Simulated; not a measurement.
def2 core potentials replace the inner electrons of Sn.

## Si8Sn6H20 nanodot, form with Sn on one chosen set of sites (charge 0, multiplicity 1)

All values below come from PBE0-D3(BJ)/def2-SVP // PBE-D3(BJ)/def2-SVP.

The HOMO is -7.01 eV and the dipole moment is 0.22 D. The LUMO is -1.25 eV, the HOMO–LUMO gap is 5.75 eV and the vertical ionisation energy (Delta-SCF) is 8.08 eV. The total energy is -3612.3423 Ha and the cost is about 40 core-minutes (a rough figure).

Bonds (Å): Sn1–Si2 2.592, Sn1–Si3 2.598, Sn1–Si7 2.595, Sn1–H15 1.738, Si2–Sn4 2.594, Si2–Sn11 2.594, Si2–H16 1.513, Si3–Si5 2.353, Si3–Si12 2.354, Si3–H17 1.514, Sn4–Sn6 2.812, Sn4–Si9 2.598, Sn4–H18 1.739, Si5–Sn6 2.595, Si5–Sn10 2.593, Si5–H19 1.513, Sn6–Si14 2.592, Sn6–H20 1.739, Si7–Si8 2.353, Si7–H21 1.509, Si7–H22 1.510, Si8–Si9 2.355, Si8–Sn10 2.596, Si8–H23 1.513, Si9–H24 1.510, Si9–H25 1.510, Sn10–H26 1.734, Sn10–H27 1.735, Sn11–Sn13 2.812, Sn11–H28 1.736, Sn11–H29 1.736, Si12–Sn13 2.596, Si12–H30 1.510, Si12–H31 1.510, Sn13–Si14 2.591, Sn13–H32 1.738, Si14–H33 1.509, Si14–H34 1.509. Bond angles (°): Si2–Sn1–Si3 110.6, Si2–Sn1–Si7 108.0, Si2–Sn1–H15 110.2, Si3–Sn1–Si7 109.9, Si3–Sn1–H15 108.1, Si7–Sn1–H15 109.9, Sn1–Si2–Sn4 106.0, Sn1–Si2–Sn11 110.4, Sn1–Si2–H16 108.6, Sn4–Si2–Sn11 111.5, Sn4–Si2–H16 109.6, Sn11–Si2–H16 110.6, Sn1–Si3–Si5 111.3, Sn1–Si3–Si12 110.8, Sn1–Si3–H17 106.7, Si5–Si3–Si12 111.4, Si5–Si3–H17 107.7, Si12–Si3–H17 108.7, Si2–Sn4–Sn6 107.1, Si2–Sn4–Si9 109.8, Si2–Sn4–H18 111.0, Sn6–Sn4–Si9 108.2, Sn6–Sn4–H18 110.8, Si9–Sn4–H18 109.8, Si3–Si5–Sn6 111.6, Si3–Si5–Sn10 108.5, Si3–Si5–H19 108.5, Sn6–Si5–Sn10 109.4, Sn6–Si5–H19 109.5, Sn10–Si5–H19 109.4, Sn4–Sn6–Si5 106.0, Sn4–Sn6–Si14 112.0, Sn4–Sn6–H20 110.0, Si5–Sn6–Si14 108.6, Si5–Sn6–H20 108.6, Si14–Sn6–H20 111.5, Sn1–Si7–Si8 110.5, Sn1–Si7–H21 109.4, Sn1–Si7–H22 109.1, Si8–Si7–H21 109.4, Si8–Si7–H22 110.4, H21–Si7–H22 108.0, Si7–Si8–Si9 110.5, Si7–Si8–Sn10 109.0, Si7–Si8–H23 109.1, Si9–Si8–Sn10 111.7, Si9–Si8–H23 108.3, Sn10–Si8–H23 108.2, Sn4–Si9–Si8 112.1, Sn4–Si9–H24 108.5, Sn4–Si9–H25 109.6, Si8–Si9–H24 109.3, Si8–Si9–H25 109.4, H24–Si9–H25 107.8, Si5–Sn10–Si8 109.9, Si5–Sn10–H26 110.4, Si5–Sn10–H27 110.2, Si8–Sn10–H26 109.7, Si8–Sn10–H27 108.6, H26–Sn10–H27 108.0, Si2–Sn11–Sn13 107.2, Si2–Sn11–H28 110.0, Si2–Sn11–H29 110.7, Sn13–Sn11–H28 110.5, Sn13–Sn11–H29 110.6, H28–Sn11–H29 107.8, Si3–Si12–Sn13 111.5, Si3–Si12–H30 109.4, Si3–Si12–H31 109.8, Sn13–Si12–H30 108.7, Sn13–Si12–H31 109.5, H30–Si12–H31 107.8, Sn11–Sn13–Si12 109.2, Sn11–Sn13–Si14 107.9, Sn11–Sn13–H32 110.5, Si12–Sn13–Si14 109.3, Si12–Sn13–H32 109.3, Si14–Sn13–H32 110.5, Sn6–Si14–Sn13 107.6, Sn6–Si14–H33 110.4, Sn6–Si14–H34 109.8, Sn13–Si14–H33 110.3, Sn13–Si14–H34 110.8, H33–Si14–H34 107.9.
Charge 0, spin multiplicity 1.
